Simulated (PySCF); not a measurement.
Bonds: Cu1-N2 1.863 Å, Cu1-S8 2.143 Å, N2-C3 1.156 Å, C3-C4 1.447 Å. C4 carries H5, H6, H7; S8 carries H9.

How the numbers were obtained: GIAO B3LYP/pcSseg-1 (pcSseg-2 on Cu) shieldings, PBE0-D3(BJ)/def2-SVP geometry, in PySCF 2.14.0 with density-fitted response routines (one computed conformer, non-relativistic Hamiltonian, no solvent model, equivalent nuclei averaged).

Scale: TMS for 13C and 1H; 15N against NH3; CS2 for 33S (reference shieldings calculated alike).

```csv
atoms,nucleus,count,δ (ppm)
H5/H6/H7,1H,3,2.18
C3,13C,1,112.1
H9,1H,1,-1.81
S8,33S,1,-341
C4,13C,1,?
N2,15N,1,?
```

Task: Fill in the missing shifts.

Result: 
- C4: 0.9 ppm, carbon bonded to C, 3 H
- N2: 232.8 ppm, nitrogen bonded to C, Cu

Exchangeable OH/NH protons stand at their gas-phase positions; hydrogen bonding in a real sample shifts them, mostly to higher δ. Shifts are as computed, not scaled to solution data. Of 1211 compounds with measured shifts, 218 miss one by over three times the rms of a fit or turn the order of signals round; such compounds aren't used in these exercises. Experimental scales use liquid or dissolved standards, which lie at an offset from isolated NH3 (liquid NH3: subtract about 20 ppm). Unscaled 15N shifts of sp2 nitrogen come out 20 to 40 ppm too high even then.

The B3LYP/pcSseg-1 Cu:pcSseg-2 NMR shielding run behind this (9 atoms in its input) took 16 s of wall time on one thread of Arm Neoverse V1, with a peak memory of 0.95 GiB. The host was shared with other jobs, which can slow a run.
